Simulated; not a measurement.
Two members of one family (Series Nb(NMe)X3), computed with an electronic-structure code in the gas phase; def2 core potentials for Nb, no spin–orbit coupling. The two geometries come from different levels. A negative affinity means that the extra electron isn't bound at that geometry and level; within about 0.2 eV of zero the sign isn't settled. Binding counts from free atoms in the multiplicity of their measured ground term, without zero-point energy. Names give formal oxidation states. A dash marks a value that wasn't run or was left out as unsound. The structures are stationary points that may keep the symmetry of their start. Remarks come from the PBE and PBE0 runs and from stability tests at other levels; not every state was tested. A HOMO above zero means that the electron is unbound at that level and held by the basis, or that self-interaction error raises the level; the energy of removing that electron tells which.

First: Nb(NMe)Cl3 (singlet, charge 0, PBE-D4/def2-SVP geometry).

```xyz
9

Nb   -0.980    1.086    0.424
N     0.142   -0.159   -0.062
C     1.056   -1.172   -0.457
H     1.933   -0.730   -0.978
H     1.426   -1.736    0.427
H     0.568   -1.894   -1.149
Cl   -2.868    0.771   -0.870
Cl    0.082    3.091   -0.011
Cl   -1.361    0.742    2.676
```

```
             level  HOMO (eV)  LUMO (eV)  gap (eV)  vertical EA (eV)  binding per atom (eV)
   PBE-D4/def2-SVP      -6.84      -3.27      3.56                 –                   4.26
  PBE-D4/def2-TZVP      -6.93      -3.43      3.50                 –                   4.21
 PBE-D4/def2-TZVPD      -6.96      -3.47      3.49              0.92                   4.20
 PBE0-D4/def2-TZVP      -8.24      -2.71      5.53                 –                   4.03
PBE0-D4/def2-TZVPD      -8.25      -2.74      5.51              1.24                   4.03
```

Metal–donor distances: 1 × N 1.74 Å, 3 × Cl 2.31 Å. Remarks: restricted SCF unstable in HF, HOMO above zero (-1 doublet).

Second: Nb(NMe)(NH2)3 (singlet, charge 0, PBE0-D4/def2-SVP geometry).

Cartesian coordinates in Å:
```
Nb 0.533 -0.114 -0.286
N -0.983 0.211 0.528
C -2.209 0.474 1.187
H -3.037 -0.121 0.758
H -2.152 0.229 2.264
H -2.493 1.540 1.106
N 0.120 -0.530 -2.193
H -0.756 -0.355 -2.677
H 0.698 -1.134 -2.772
N 1.387 -1.671 0.622
H 2.394 -1.816 0.657
H 0.943 -2.316 1.268
N 1.666 1.520 -0.134
H 2.372 1.778 -0.820
H 1.519 2.305 0.493
```

What does the change do? Estimate second minus first.


```
             level  Δ HOMO (eV)  Δ LUMO (eV)  Δ gap (eV)  Δ vertical EA (eV)  Δ binding per atom (eV)
   PBE-D4/def2-SVP         1.83         2.83        1.01                   –                    -0.22
  PBE-D4/def2-TZVP         1.69         2.71        1.02                   –                    -0.18
 PBE-D4/def2-TZVPD         1.63         2.64        1.01               -1.48                    -0.18
 PBE0-D4/def2-TZVP         1.67         2.84        1.17                   –                    -0.16
PBE0-D4/def2-TZVPD         1.61         2.59        0.99               -1.97                    -0.16
```

Metal–donor distances: 4 × N 1.75 to 1.99 Å. Remarks: HOMO above zero (-1 doublet).

Wall-clock times: PBE-D4/def2-SVP single point (2 runs, 9 to 15 atoms), 1.7 to 2.2 s each on 2 to 4 threads; PBE-D4/def2-TZVPD single point (4 runs, 9 to 15 atoms), 4.8 to 20 s each on 2 to 4 threads, plus one NVIDIA H100 GPU for 2 of the runs; PBE-D4/def2-TZVP single point (4 runs, 9 to 15 atoms), 3.4 to 19 s each on 2 to 4 threads; PBE0-D4/def2-TZVPD single point (4 runs, 9 to 15 atoms), 6 s to 2.1 min each on 2 to 4 threads, plus one NVIDIA H100 GPU for 2 of the runs; PBE-D4/def2-SVP relaxation (9 atoms), 35 s on 4 threads; PBE0-D4/def2-TZVP single point (6 runs, 9 to 15 atoms), 5.5 to 79 s each on 2 to 4 threads; PBE0-D4/def2-SVP relaxation (15 atoms), 77 s on 2 threads. They ran on 2 to 4 threads of AMD EPYC 7R13 or Arm Neoverse V1, plus one NVIDIA H100 GPU for 4 of the runs. Launch command of the longest: `dft run in.yaml --threads 4 --pin off --events-out ev --progress --plain --max-ram 4787MiB`. This isn't a like-for-like benchmark. The hosts and some GPUs were shared, and the program was a development build.
